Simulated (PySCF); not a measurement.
LaO, doublet, at a GFN2-xTB geometry (such geometries of metal compounds can be far from the true shape) (core potentials on La); MN15/def2-SV(P) run with PySCF.

Starting point, a job that works:

Input for PySCF:
```python
from pyscf import gto, scf, dft

mol = gto.Mole()
mol.atom = '''
    La   -0.00000000   -0.00000000   -0.24883547
    O     0.00000000    0.00000000    1.77295270
'''
mol.basis = 'def2-sv(p)'
mol.ecp = {'La': 'def2-sv(p)'}
mol.spin = 1
mol.verbose = 5
mol.build()

mf = dft.UKS(mol)
mf.xc = 'mn15'
mf.kernel()
```

It converges to -106.59368 Eh.

Edit:
```diff
 mol.atom = '''
-    La   -0.00000000   -0.00000000   -0.24883547
+La   -0,00000000   -0.00000000   -0.24883547
```

Question: What happens when this is run?

Answer: A coordinate of atom 1 has a decimal comma. The run ends without an error, but with the wrong result: -106.57121 Eh against -106.59368 Eh for the correct input (14.10 kcal/mol). Signs: nuclear repulsion 26.27 Eh in place of 23.03 Eh.

Edit:
```diff
 mol.ecp = {'La': 'def2-sv(p)'}
-mol.spin = 1
 mol.build()
```

Question: Predict the outcome of the edited job.

Answer: spin was left out for an open shell. The program stops before any SCF cycle: `RuntimeError: Electron number 19 and spin 0 are not consistent`.

Edit:
```diff
 mf.xc = 'mn15'
+mf.max_cycles = 200
+mf.conv_tol = 1e-2
 mf.kernel()
```

Question: What does the program do after this edit?

Answer: mf.max_cycles is no attribute (max_cycle is), and conv_tol is loose. The run ends without an error, but with the wrong result: -106.59218 Eh against -106.59368 Eh for the correct input (0.94 kcal/mol).

Edit:
```diff
 mf.xc = 'mn15'
+mf.disp = 'd3-bj'
 mf.kernel()
```

Question: Predict the outcome of the edited job.

Answer: The dispersion key is misspelt. The program stops before any SCF cycle: `ValueError: Unknown dispersion version d3-bj.`.
